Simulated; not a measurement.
Values are calculated unless marked as measured or tabulated.
Excited configurations of neutral bohrium: one electron is placed in a higher orbital outside [Rn] 5f14 6d4 7s2. The ground configuration is [Rn] 5f14 6d5 7s2. Level of theory: non-relativistic Kohn-Sham, PBE, spin-polarised, spherical densities, point nucleus; open shells are filled with parallel spins first (spin-orbit coupling, left out, can overturn this in heavy ions); relativity is left out, which matters for an element this heavy (a radial shooting solver on a logarithmic mesh with Libxc functionals). Excitation = E - E(ground); binding = E(ion) - E, where the ion is the core of charge +1; n* = 1/sqrt(2 binding) in atomic units, and the quantum defect is n - n*.

\begin{tabular}{lrrrr}
outer orbital & excitation (eV) & binding (eV) & n* & quantum defect \\ \hline
7p & 7.635 & 5.101 & 1.633 & 5.367 \\
7d & 10.946 & 1.790 & 2.757 & 4.243 \\
7f & 12.035 & 0.701 & 4.406 & 2.594 \\
\end{tabular}

The Delta-SCF ionisation energy is 12.736 eV (NIST Atomic Spectra Database: 7.7 eV, semi-empirical). Self-interaction in the functional shifts the binding energies and quantum defects, so they are the method's values and not measured ones. Relativity is left out here, which matters for elements this heavy. Open shells are spherical and high-spin; term and fine-structure splittings are not resolved.

Run times: 5 timed runs behind this needed 0.37 to 0.76 s of wall time each (median 0.4 s), on one thread (processor not recorded).
